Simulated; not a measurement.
Hs2+, 106 electrons, occupied as [Rn] 5f14 6d5 7s1. All-electron calculation, Dirac Kohn-Sham, PBEsol, spin-unpolarised, spherical densities, finite nucleus; open shells are shared between the two j in proportion to 2j + 1; Fermi nuclear charge, rms radius 5.97 fm (estimated from 0.836 A^(1/3) + 0.57 fm). Program: a radial shooting solver on a logarithmic mesh with Libxc functionals.

Normalised radial functions P(r) = r R(r) (large component), r in bohr:

```
   r/bohr * 6p1/2, o 6d5/2 (the largest magnitude, 1.14, reaches the edge; | marks zero, & curves that meet)
 0.000463                             &
 0.000539                             &
0.0006325                             o*
0.0007364                             o*
0.0008573                             o*
 0.001006                             o*
 0.001171                             o*
 0.001363                             o*
   0.0016                             o*
 0.001863                             o*
 0.002168                             o*
 0.002524                             o *
 0.002962                             o *
 0.003449                             o *
 0.004015                             o *
 0.004711                             o  *
 0.005485                             o  *
 0.006385                             o   *
 0.007493                             o   *
 0.008723                             o   *
  0.01016                             o    *
  0.01192                             o    *
  0.01387                             o     *
  0.01615                             o     *
  0.01895                             |o    *
  0.02206                             |o   *
  0.02569                             |o  *
  0.03014                             | o*
  0.03509                             |*o
  0.04085                            *|  o
  0.04794                          *  |   o
  0.05581                       *     |   o
  0.06497                      *      |   o
  0.07564                     *       |   o
  0.08876                       *     |   o
   0.1033                         *   |  o
   0.1203                             |&
   0.1412                           o |     *
   0.1643                         o   |        *
   0.1913                       o     |         *
   0.2245                       o     |       *
   0.2614                        o    |*
   0.3043                       *   o |
   0.3571                *            | o
   0.4157              *              |     o
   0.4839                  *          |        o
   0.5679                           * |        o
   0.6611                             |     o  *
   0.7697                             |o                 *
   0.9032                       o     |                         *
    1.052                 o           |                          *
    1.224             o               |                       *
    1.437          o                  |                 *
    1.672          o                  |           *
    1.947           o                 |      *
    2.266              o              |   *
     2.66                 o           | *
    3.096                     o       |*
    3.605                        o    *
     4.23                          o  *
    4.924                           o *
    5.733                            o*
    6.728                             &
    7.832                             &
```

6p1/2: eigenvalue -90.684 eV, 4 radial nodes at r = 0.0386, 0.117, 0.269, 0.585 bohr, <r> = 1.11 bohr, 90 % of the charge inside 1.59 bohr. 6d5/2: eigenvalue -22.195 eV, 3 radial nodes at r = 0.127, 0.326, 0.783 bohr, <r> = 1.94 bohr, 90 % of the charge inside 2.91 bohr.

Time and hardware: the calculation behind this took 0.19 s on one thread of Arm Neoverse V2. The host was shared with other jobs.
